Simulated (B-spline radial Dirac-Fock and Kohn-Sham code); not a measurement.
Magnetic form factor of the 5d shell of Md³²⁺

System: mendelevium as Md³²⁺, [Xe] 4f14 5d1.

The run's input, task.json:

```json
{"items": [{
  "Z": 101,
  "q": 32,
  "cfg": [[1, 0, 2], [2, 0, 2], [2, 1, 6], [3, 0, 2], [3, 1, 6], [3, 2, 10], [4, 0, 2], [4, 1, 6], [4, 2, 10], [4, 3, 14], [5, 0, 2], [5, 1, 6], [5, 2, 1]],
  "A": 258,
  "rrms": 5.8921,
  "do": ["scatter"],
  "s": [0.0, 0.05, 0.1, 0.15, 0.2, 0.25, 0.3, 0.35, 0.4, 0.45, 0.5, 0.6, 0.7, 0.8, 0.9, 1.0, 1.1, 1.2, 1.4, 1.6, 1.8, 2.0, 2.5, 3.0, 3.5, 4.0, 5.0, 6.0],
  "pz": [0, 0.1, 0.14, 0.2, 0.27, 0.38, 0.54, 0.75, 1.1, 1.5, 2.1, 2.9, 4.1, 5.7, 8.0, 11.0, 16.0, 22.0, 31.0, 43.0, 60.0],
  "hv_scatter": [8047.8, 17479.3, 20000, 30000, 100000, 200000, 500000, 1000000]
}]}
```

Run with: `python xray_run.py task.json out`

Calculated with a radial finite-basis atomic code, using configuration-average Dirac-Fock orbitals. ⟨j_K⟩ is the integral of the 5d radial density with the spherical Bessel function j_K(4πsr), s = sin θ/λ.

| s (Å⁻¹) | ⟨j0⟩ | ⟨j2⟩ | ⟨j4⟩ |
| --- | --- | --- | --- |
| 0 | 1.0000 | 0.0000 | 0.0000 |
| 0.05 | 0.9919 | 0.0032 | 0.0000 |
| 0.1 | 0.9681 | 0.0127 | 0.0001 |
| 0.15 | 0.9294 | 0.0279 | 0.0003 |
| 0.2 | 0.8774 | 0.0479 | 0.0008 |
| 0.25 | 0.8141 | 0.0717 | 0.0020 |
| 0.3 | 0.7417 | 0.0979 | 0.0039 |
| 0.35 | 0.6630 | 0.1252 | 0.0068 |
| 0.4 | 0.5806 | 0.1522 | 0.0110 |
| 0.45 | 0.4972 | 0.1774 | 0.0166 |
| 0.5 | 0.4152 | 0.1998 | 0.0235 |
| 0.6 | 0.2641 | 0.2321 | 0.0413 |
| 0.7 | 0.1407 | 0.2445 | 0.0631 |
| 0.8 | 0.0518 | 0.2365 | 0.0862 |
| 0.9 | -0.0024 | 0.2111 | 0.1075 |
| 1 | -0.0265 | 0.1740 | 0.1242 |
| 1.1 | -0.0278 | 0.1315 | 0.1341 |
| 1.2 | -0.0148 | 0.0896 | 0.1362 |
| 1.4 | 0.0253 | 0.0240 | 0.1187 |
| 1.6 | 0.0539 | -0.0070 | 0.0831 |

Radial moments of the shell: ⟨r²⟩ = 0.4386, ⟨r⁴⟩ = 0.2657, ⟨r⁶⟩ = 0.2026 in powers of bohr.
